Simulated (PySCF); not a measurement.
From results back to the method.

Compound: C₂H₈BFSi.
Geometry (PBE0-D3(BJ)/def2-SVP, Å), atoms numbered from 1 in this order:
```
atom  x, y, z in Å
B1     0.0122    1.5888    0.0332
C2    -0.4226    0.1688    0.4244
Si3    1.3567   -0.5750    0.2526
C4    -1.3594   -0.5994   -0.4752
F5    -1.2249   -1.9617   -0.2872
H6     0.0832    1.9019   -1.1368
H7     0.3674    2.3803    0.8738
H8    -0.6812    0.0499    1.4888
H9     2.3756    0.5192    0.3464
H10    1.4936   -1.2186   -1.0823
H11    1.6013   -1.5439    1.3560
H12   -2.4096   -0.3386   -0.2601
H13   -1.1575   -0.3761   -1.5365
```

The closed-shell ground state was solved 7 times with PySCF (density fitting, gas phase), always in the pcSseg-2 basis (299 functions), with these functionals: B3LYP, CAM-B3LYP, HF, LC-wPBE, OPBE, PBE0 and wB97X-D.

```
row  total energy (Eh)  HOMO (eV)  LUMO (eV)  dipole (D)
  P          -495.1984     -10.15      -0.35        0.88
  Q          -494.9203      -8.81      -1.42        0.78
  R          -495.2162     -10.65       0.43        0.85
  S          -495.1252      -7.49      -2.21        0.58
  T          -495.0674     -11.50       0.79        0.88
  U          -495.3150      -8.59      -1.62        0.81
  V          -493.5087     -11.68       1.84        1.21
```

Which functional belongs to which row?

P = CAM-B3LYP, Q = PBE0, R = wB97X-D, S = OPBE, T = LC-wPBE, U = B3LYP, V = HF. By rising HOMO–LUMO gap: OPBE (GGA) 5.28 eV; B3LYP (global hybrid, 20 % exact exchange) 6.97 eV; PBE0 (global hybrid, 25 % exact exchange) 7.39 eV; CAM-B3LYP (range-separated hybrid) 9.80 eV; wB97X-D (range-separated hybrid) 11.08 eV; LC-wPBE (range-separated hybrid) 12.29 eV; HF (all exact exchange) 13.52 eV. Total energies of different functionals aren't bounds to one another; each is stationary for its own functional.

One conformer stands for the species.

Note: wB97X-D ran without an empirical dispersion term, which enters the total energy and its gradient alone.

Wall time of the runs with 13 atoms in the input: HF/pcSseg-2 NMR shielding, 24 s; PBE0/pcSseg-2 NMR shielding, 41 s; B3LYP/pcSseg-2 NMR shielding, 43 s; wB97X-D/pcSseg-2 NMR shielding, 55 s; CAM-B3LYP/pcSseg-2 NMR shielding, 56 s; OPBE/pcSseg-2 NMR shielding, 57 s; LC-wPBE/pcSseg-2 NMR shielding, 70 s. They ran on one thread of Arm Neoverse V1. Each time covers all that its run computed. The hosts were shared with other jobs.
